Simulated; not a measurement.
Isoelectronic series with 34 electrons, each ion in its NIST ground configuration. Calculated with a radial shooting solver on a logarithmic mesh with Libxc functionals: Dirac Kohn-Sham, PBE, spin-unpolarised, spherical densities, finite nucleus; open shells are shared between the two j in proportion to 2j + 1; Fermi nuclear charge, rms radius of each element as measured or else 0.836 A^(1/3) + 0.57 fm. Total energies (hartree) and mean radii <r> (bohr) (* marks an orbital that is empty in some or all of the ions):

| ion | configuration | E (hartree) | 4d5/2* | 4d3/2* | 4p3/2 | 4p1/2 | 4s1/2 |
|---|---|---|---|---|---|---|---|
| W40+ | [Ar] 3d10 4s2 4p4 | -15155.4812 | 0.4101 | 0.4044 | 0.4166 | 0.3964 | 0.3999 |
| Au45+ | [Ar] 3d10 4s2 4p4 | -17659.2935 | 0.3723 | 0.3663 | 0.3797 | 0.3585 | 0.3628 |
| Po50+ | [Ar] 3d10 4s2 4p4 | -20403.0578 | 0.3408 | 0.3346 | 0.3487 | 0.3263 | 0.3312 |
| Ac55+ | [Ar] 3d10 4s2 4p4 | -23404.8862 | 0.3143 | 0.3078 | 0.3221 | 0.2984 | 0.3037 |
| Pu60+ | [Ar] 3d10 4s2 4p4 | -26686.3707 | 0.2915 | 0.2847 | 0.2991 | 0.2740 | 0.2795 |
| Es65+ | [Ar] 3d10 4s2 4p4 | -30277.5483 | 0.2717 | 0.2647 | 0.2790 | 0.2523 | 0.2580 |
| Rf70+ | [Ar] 3d10 4s2 4p4 | -34211.4522 | 0.2544 | 0.2471 | 0.2612 | 0.2327 | 0.2386 |
| Mt75+ | [Ar] 3d10 4s2 4p4 | -38535.2583 | 0.2392 | 0.2315 | 0.2454 | 0.2149 | 0.2209 |

Run times: 8 timed runs behind this took 0.2 to 0.22 s of wall time each (median 0.21 s), on one thread (processor not recorded).
